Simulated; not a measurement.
Input file for `C[O][Mo](=[O])(=[O])[F]`:

```yaml
crystal:
  periodic: [false, false, false]
  atoms:
    - {symbol: C, position_ang: [0.197343, -1.219133, 0.964440]}
    - {symbol: O, position_ang: [0.471039, 0.075838, 0.477712]}
    - {symbol: Mo, position_ang: [-0.099461, 1.167511, -0.884530]}
    - {symbol: O, position_ang: [-1.179279, 0.314335, -1.835442]}
    - {symbol: O, position_ang: [1.207518, 1.592027, -1.839788]}
    - {symbol: F, position_ang: [-0.907887, 2.679807, -0.194229]}
    - {symbol: H, position_ang: [1.091405, -1.836130, 0.852773]}
    - {symbol: H, position_ang: [-0.633054, -1.674809, 0.418659]}
    - {symbol: H, position_ang: [-0.059224, -1.145748, 2.023402]}
basis:
  gaussian: {orbitals: def2-TZVPP}
correlation: {method: ccsd_t}
output: {orbitals: {seedname: orbitals}}
```

```sh
$ dft run in.yaml --threads 4 --pin off --events-out ev --progress --plain
```

Log, shortened:

```
Functional definition: HF
1641 factors; integrals over basis functions are off by at most 9.7e-4 eV
mean field evaluation 1: about -11725.2590 eV, gradient 9.0e1 eV
mean field evaluation 2: about -11725.6182 eV, gradient 9.0e1 eV
mean field evaluation 4: about -11739.2729 eV, gradient 1.2e1 eV
mean field evaluation 8: about -11739.5888 eV, gradient 1.5e0 eV
mean field evaluation 16: about -11739.5950 eV, gradient 2.8e-6 eV
mean field -11739.59502480 eV, -431.4221597781 hartree, gradient 2.7e-6 eV, S^2 0.000000; 0 other end points of the search recorded, 0 dependent functions left out
5 core orbitals not correlated: weight in the atoms' cores, before any rotation towards them, 1.000 or more for the frozen orbitals, at most 0.000 for the correlated occupied ones
reference -11739.59502480 eV, -431.4221597781 hartree; 23, 23 occupied and 225, 225 virtual orbitals, 1641 factors
second order -47.85597531 eV of doubles, -0.00000000 eV of singles
cycle   1  -42.42471050 eV  change     5.4e0 eV  update   3.6e-1
cycle   2  -45.06688620 eV  change    -2.6e0 eV  update   2.8e-1
cycle   3  -45.53928069 eV  change   -4.7e-1 eV  update   5.0e-2
cycle   4  -45.58493574 eV  change   -4.6e-2 eV  update   2.5e-2
cycle   5  -45.54640237 eV  change    3.9e-2 eV  update   7.1e-3
cycle   6  -45.54611978 eV  change    2.8e-4 eV  update   2.7e-3
cycle   7  -45.54676124 eV  change   -6.4e-4 eV  update   1.1e-3
cycle   8  -45.54559873 eV  change    1.2e-3 eV  update   5.2e-4
cycle   9  -45.54551733 eV  change    8.1e-5 eV  update   2.1e-4
cycle  10  -45.54584964 eV  change   -3.3e-4 eV  update   9.0e-5
cycle  11  -45.54587618 eV  change   -2.7e-5 eV  update   4.7e-5
cycle  12  -45.54577810 eV  change    9.8e-5 eV  update   2.4e-5
cycle  13  -45.54580990 eV  change   -3.2e-5 eV  update   1.4e-5
perturbative correction -2.60484713 eV, -0.0957263665 hartree
Total energy: -11787.74568183 eV, -433.1916637864 hartree
```

Run time 8.4 min (4 threads of a server CPU on a shared host); peak host memory 7.1 GiB.

The correlation energy is -48.151 eV, 5.4 % of it from (T); the T1 diagnostic reads 0.0236.

Hardware for the timed run behind this: 4 threads of Arm Neoverse V1. The machine was shared, and the program was a development build.
